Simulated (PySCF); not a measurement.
## EPR parameters of [C3H5ClO2Si]+

Species: C3H5ClO2Si (charge +1 and doublet state).
Cartesian coordinates in Å at the GFN2-xTB level; atoms count from 1:
```xyz
12
C3H5ClO2Si angstrom
Cl    -2.918   -0.374    0.084
C     -1.246   -0.212    0.023
C     -0.473   -1.320   -0.328
O      0.799   -1.318   -0.411
Si     1.813    0.038   -0.109
O      0.732    1.183    0.283
C     -0.658    1.119    0.344
H     -0.965   -2.267   -0.551
H      2.394    0.259   -1.420
H      2.564   -0.415    1.045
H     -1.069    1.879   -0.341
H     -0.971    1.428    1.356
```

The species is `Cl[C+]1[CH]O[SiH2]OC1` [radical] (charge +1).

Computed, not measured: PySCF 2.14.0, UKS B3LYP, pcH-1 on C Cl H O Si, non-relativistic, mean-field spin-orbit, GIAO. Isolated species at its GFN2-xTB geometry, gas phase. Couplings are sensitive to structure, and on GFN2-xTB geometries they can be far from those on DFT ones, by a factor of two or more for some ions and for spin on atoms past the first row. Stability of the SCF solution: not tested.

```
g1, g2, g3        : 2.00182, 2.01070, 2.01522
g_iso             : 2.00924
Form of g         : rhombic: the two nearest values differ by 34 % of g3 − g1
⟨S²⟩              : 0.7529 (exact 0.7500)
α and β electrons : 35, 34
Basis functions   : 245
```

Isotropic coupling and dipolar principal values T1 to T3, in MHz:

| atom | isotope | a_iso | of which spin–orbit | T1 | T2 | T3 | Mulliken spin population |
| --- | --- | --- | --- | --- | --- | --- | --- |
| Cl1 | 35Cl | 8.6 | 0.7 | -38.5 | -33.4 | 71.9 | 0.17 |
| C2 | 13C | 33.5 | 0.5 | -39.7 | -37.5 | 77.2 | 0.41 |
| C3 | 13C | -3.1 | -0.1 | -20.3 | -16.2 | 36.4 | 0.20 |
| O4 | 17O | -22.1 | 0.1 | -74.2 | 36.9 | 37.3 | 0.20 |
| Si5 | 29Si | 6.7 | 0.0 | -0.2 | 0.0 | 0.2 | -0.01 |
| O6 | 17O | 0.4 | 0.0 | -0.5 | 0.0 | 0.5 | 0.00 |
| C7 | 13C | -17.9 | 0.1 | -2.3 | -0.7 | 3.0 | -0.03 |
| H8 | 1H | -17.8 | 0.0 | -8.9 | -4.7 | 13.6 | -0.01 |
| H9 | 1H | 10.9 | 0.0 | -1.8 | -1.4 | 3.2 | 0.01 |
| H10 | 1H | 11.0 | 0.0 | -1.8 | -1.4 | 3.2 | 0.01 |
| H11 | 1H | 77.6 | 0.0 | -3.9 | -2.1 | 6.0 | 0.03 |
| H12 | 1H | 76.7 | 0.0 | -3.9 | -2.1 | 6.0 | 0.03 |

The largest Mulliken spin populations are on C2 (+0.41), O4 (+0.20), C3 (+0.20) and Cl1 (+0.17). Four atoms exceed +0.15.

The SMILES `Cl[C+]1[CH]O[SiH2]OC1` draws the unpaired electron on C3, whose computed spin population is only +0.20.

Axes: g3 points within 1° of the C3–O4 bond.

Under fast tumbling the dipolar parts average out, and these isotropic splittings remain: 2 × 1H (H11/H12, I = 1/2, 3 lines) with 2.74 mT, 1 × 1H (H8, I = 1/2, 2 lines) with 0.63 mT, 2 × 1H (H9/H10, I = 1/2, 3 lines) with 0.39 mT and 1 × 35Cl (Cl1, I = 3/2, 4 lines) with 0.31 mT.

Nuclei that the bonding pattern makes equivalent are averaged, as if the motion that swaps them (rotation, inversion, ring flip) were fast.

Main isotope only: 35Cl (natural samples also hold 24 % 37Cl, magnetic too, which adds its own pattern).

The 13C coupling of C2 (33.5 MHz) shows only in satellite lines or after enrichment, since that isotope makes up about 1.07 % of natural carbon.

The 17O coupling of O4 (-22.1 MHz) shows only in satellite lines or after enrichment, since that isotope makes up about 0.038 % of natural oxygen.

β density exceeds α density at some nuclei, such as C7 (-0.0160), Si5 (-0.0076) and H8 (-0.0040), spin density in bohr⁻³. In a single determinant that takes different orbitals for the two spins, that is spin polarisation.

On an Arm Neoverse V1 with one thread, on a shared host, this took 75 s of wall time (grids of density and orbitals included) and 0.93 GiB of memory at its peak.
